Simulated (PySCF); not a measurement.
Rows and methods have been separated. Pair them.

C3H6B2.
Geometry (PBE0-D3(BJ)/def2-SVP, Å), atoms numbered from 1 in this order:
```
atom  x, y, z in Å
B1     2.604    0.502    0.240
B2     1.077    0.132   -0.283
C3    -0.235    0.056    0.538
C4    -1.583    0.366   -0.132
C5    -1.372   -0.878    0.096
H6     3.035    1.637    0.231
H7     3.388   -0.352    0.601
H8     0.976   -0.111   -1.476
H9    -0.189    0.263    1.619
H10   -2.190    1.191   -0.491
H11   -1.663   -1.924    0.085
```

The closed-shell ground state was solved 5 times with PySCF (density fitting, gas phase), always in the pcSseg-2 basis (264 functions), with these functionals: B97-2, BHandHLYP, CAM-B3LYP, LC-wPBE and mPW1PW91.

```tsv
row	total energy (Eh)	HOMO (eV)	LUMO (eV)	dipole (D)
P	-167.4287	-8.20	-0.46	1.47
Q	-167.4749	-6.93	-1.44	1.59
R	-167.4883	-7.21	-1.46	1.59
S	-167.4249	-8.54	-0.40	1.52
T	-167.4017	-9.92	0.81	1.49
```

Question: Which functional belongs to which row?

Answer: P = BHandHLYP, Q = B97-2, R = mPW1PW91, S = CAM-B3LYP, T = LC-wPBE. By rising HOMO–LUMO gap: B97-2 (global hybrid, 21 % exact exchange) 5.49 eV; mPW1PW91 (global hybrid, 25 % exact exchange) 5.75 eV; BHandHLYP (global hybrid, 50 % exact exchange) 7.74 eV; CAM-B3LYP (range-separated hybrid) 8.14 eV; LC-wPBE (range-separated hybrid) 10.73 eV. Total energies of different functionals aren't bounds to one another; each is stationary for its own functional.

One conformer stands for the species.

Wall-clock times with 11 atoms in the input: BHandHLYP/pcSseg-2 NMR shielding, 22 s; mPW1PW91/pcSseg-2 NMR shielding, 22 s; B97-2/pcSseg-2 NMR shielding, 23 s; CAM-B3LYP/pcSseg-2 NMR shielding, 31 s; LC-wPBE/pcSseg-2 NMR shielding, 38 s. They ran on one thread of Arm Neoverse V2. The times give a sense of scale, and aren't a controlled comparison. The hosts were shared with other jobs.
